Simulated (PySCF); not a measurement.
HOP, SMILES O=P.

Coordinates come from a TPSSh-D3(BJ)/def2-TZVPD optimisation.

All values below come from PBE/def2-TZVPD run with PySCF.

Symmetry labels are those of the subgroup Cs that the program uses (full group Cs).

Computed orbital energies around the gap with their symmetry (HOMO−7 and HOMO−6 are phosphorus 2p core levels, the other occupied ones are valence orbitals):
```
orbital  symmetry  energy (eV)
-------  --------  -----------
HOMO−7         A'      -124.69
HOMO−6         A'      -124.57
HOMO−5         A'       -25.21
HOMO−4         A'       -14.50
HOMO−3         A'       -10.37
HOMO−2         A"        -9.53
HOMO−1         A'        -9.12
HOMO           A'        -6.28
LUMO           A"        -4.34
LUMO+1         A'        -0.83
LUMO+2         A'        -0.10
LUMO+3         A'         0.91
```
